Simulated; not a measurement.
A set of 12 reactions (redistribution), with CCSD(T)/CBS values in kJ/mol:

```tsv
reaction	ΔE
`[CH3][Sn]([SH])([Cl])[Cl]` + `[F][Ge]([F])([F])[Cl]` → `[SH][Sn]([Cl])([Cl])[Cl]` + `[CH3][Ge]([F])([F])[F]`	-38.6
`N[SiH2][SiH2]N` + `O=CO[SiH2][SiH3]` → `N[SiH2][SiH2][SiH3]` + `N[SiH2]OC=O`	-37.6
`B[NH][Al]([CH3])[CH3]` + `COBCl` → `[CH3][Al]([CH3])[O]BCl` + `BNC`	-104.9
`Cl[SiH](Cl)[GeH3]` + `N[SiH2][O][GeH3]` → `Cl[SiH](Cl)[O][GeH3]` + `N[SiH2][GeH3]`	-8.0
`[AlH2][B]1CC1` + `[BH2][GaH][CH3]` → `[CH3][GaH][B]1CC1` + `[BH2][AlH2]`	2.9
`[SiH3][O][SnH3]` + `F[SiH]([SiH3])C[SiH3]` → `F[SiH]([SiH3])[SiH3]` + `[SiH3]C[O][SnH3]`	233.7
`CBNBN` + `[SiH3][SiH2]Cl` → `NB[SiH2]Cl` + `CBN[SiH3]`	51.8
`[OH][GaH][SeH]` + `[OH][Ti]([OH])([OH])[F]` → `[OH][GaH][F]` + `[OH][Ti]([OH])([OH])[SeH]`	79.2
`N[CH2][GaH][OH]` + `N[SiH2]N[CH2][AlH2]` → `[OH][GaH][CH2][AlH2]` + `NCN[SiH2]N`	-94.4
`[OH][AlH][SH]` + `[OH][SnH2][AlH2]` → `[OH][AlH][AlH2]` + `[OH][SnH2][SH]`	84.6
`Cl[SiH](Cl)[GeH3]` + `BC([SiH3])C#C` → `C#C[SiH](Cl)Cl` + `B[CH]([SiH3])[GeH3]`	-51.1
`N[CH2][GeH2][SiH3]` + `O=CBCl` → `O=[CH][GeH2][SiH3]` + `NCBCl`	-16.0
```

Gas-phase electronic energies from the program, PBE0-D4/def2-TZVP geometries. CCSD(T)/CBS is the MP2 limit (def2-TZVPP, def2-QZVPP) plus CCSD(T) − MP2 in def2-TZVPP, frozen cores. This one scheme is used for every species. Functionals use def2-TZVPP. B3LYP here is the variant with VWN-RPA as its local correlation; programs differ in this. def2 core potentials past Kr. For Ga, Ge, Se, Sn, Ti outer-core shells are correlated without core-valence functions, which leaves a few kJ/mol of doubt a bond. Scalar relativity is left out up to krypton. One conformer a species, not always the lowest. Close contacts that the SMILES don't draw, and that count in the energies: Cl···Al 2.55 Å in `[CH3][Al]([CH3])[O]BCl`.

Task: Give the mean, mean absolute and largest difference (level minus CCSD(T)/CBS, kJ/mol) for: ωB97X-V, ωB97M-V, B2PLYP, PBE, r2SCAN, PBE0, B3LYP, HF/def2-TZVPP, CCSD/def2-TZVPP, CCSD(T)/def2-TZVPP, SCS-MP2/def2-QZVPP, HF/CBS(def2), MP2/CBS(def2), CCSD/CBS(def2). (Best estimate.)

Result: The calculation gave: 
| level | mean | mean absolute | largest |
| --- | --- | --- | --- |
| ωB97X-V | 1.9 | 4.5 | 11.4 |
| ωB97M-V | 2.3 | 3.2 | 8.9 |
| B2PLYP | 1.5 | 3.0 | 7.2 |
| PBE | 1.2 | 10.0 | -37.5 |
| r2SCAN | 1.4 | 5.2 | 13.2 |
| PBE0 | 1.6 | 7.5 | -22.2 |
| B3LYP | 2.6 | 7.1 | 18.1 |
| HF/def2-TZVPP | 4.1 | 5.4 | 21.0 |
| CCSD/def2-TZVPP | 1.5 | 2.4 | 7.7 |
| CCSD(T)/def2-TZVPP | 0.4 | 1.9 | 8.7 |
| SCS-MP2/def2-QZVPP | 0.5 | 3.3 | 11.9 |
| HF/CBS(def2) | 3.8 | 5.5 | 20.2 |
| MP2/CBS(def2) | 0.1 | 4.0 | 15.8 |
| CCSD/CBS(def2) | 1.1 | 1.4 | 6.6 |

The largest T1 diagnostic in the set is 0.023, for `[OH][Ti]([OH])([OH])[F]` (customary mark 0.02).

CCSD(T)/CBS is a level of theory with its own doubt, and the functionals carry their triple-zeta basis error, so these figures describe this set and don't rank the functionals.

Wall times of runs on species here (5 to 14 atoms): PBE0-D4/def2-TZVPP single point (47 runs), 0.65 to 8 s each on 2 to 4 threads, plus one NVIDIA H100 GPU for 2 of the runs; wB97X-V/def2-TZVPP single point (47 runs), 2 to 18 s each on 2 to 4 threads, plus one NVIDIA H100 GPU for 2 of the runs; wB97M-V/def2-TZVPP single point (47 runs), 2.5 to 27 s each on 2 to 4 threads, plus one NVIDIA H100 GPU for 2 of the runs; PBE0-D4/def2-TZVP relaxation (47 runs), 3.6 s to 2.2 min each on 2 to 4 threads, plus one NVIDIA H100 GPU for 2 of the runs; CCSD(T)/def2-TZVPP single point (46 runs), 2.7 s to 7.4 min each on 2 to 4 threads, plus one NVIDIA H100 GPU for 3 of the runs; CCSD(T)/def2-QZVPP single point (2 runs), 20 s to 3.7 min each on 2 threads, plus one NVIDIA H100 GPU for one of the runs. They ran on various AMD EPYC, Arm Neoverse and Intel Xeon processors (where recorded). Some hosts and some GPUs were shared with other jobs. The program was a development build.
